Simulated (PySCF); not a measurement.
**Distorted geometries of [Tl(CN)2]+**

[Tl(CN)2]+ (singlet). PySCF 2.14.0, RKS PBE, Tl def2-SVP with ECP60, C def2-SVP, N def2-SVP; non-relativistic Hamiltonian with scalar-relativistic core potentials where named; density fitting; no spin-orbit coupling. Relaxed geometry:

```xyz
5

Tl    0.0000    0.0000    0.6823
C     2.0511    0.0000    0.6832
N     3.2271    0.0000    0.6859
C    -2.0511    0.0000    0.6832
N    -3.2271    0.0000    0.6859
```

Question: Order these distorted geometries by energy above the relaxed one, lowest first.
A.
```xyz
5

Tl   -0.0213   -0.0312    0.7160
C     2.0767    0.0165    0.7181
N     3.2361   -0.0122    0.7131
C    -2.0501    0.0143    0.6310
N    -3.2413    0.0126    0.6421
```
B.
```xyz
5

Tl    0.0428    0.1056    0.4210
C     2.0557   -0.0669    0.7386
N     3.0936    0.0716    0.6498
C    -2.0283   -0.0150    0.7084
N    -3.1640   -0.0952    0.9026
```
C.
```xyz
5

Tl    0.0180   -0.0312    0.6027
C     1.8474    0.1988    0.7859
N     3.2739    0.0174    0.6329
C    -2.0888   -0.0977    0.5410
N    -3.0504   -0.0874    0.8580
```

Answer: A (0.06 eV), B (1.41 eV), C (5.10 eV).

Question: Which forces (eV/Å) act in the one that lies 1.41 eV up?

Answer: 
```
Tl   -0.81  -0.52   0.96
C   -20.80  -2.27   0.99
N    21.15   2.57  -1.49
C     2.96   0.43  -0.94
N    -2.50  -0.21   0.47
```
Forces carry noise of the integration grid, about 0.01 to 0.03 eV/Å.

Run times: 4 timed runs behind this (inputs of 5 atoms) took 1.7 to 26 s of wall time each, on 2 threads of Arm Neoverse V2. The hosts were shared, so the times are rough.
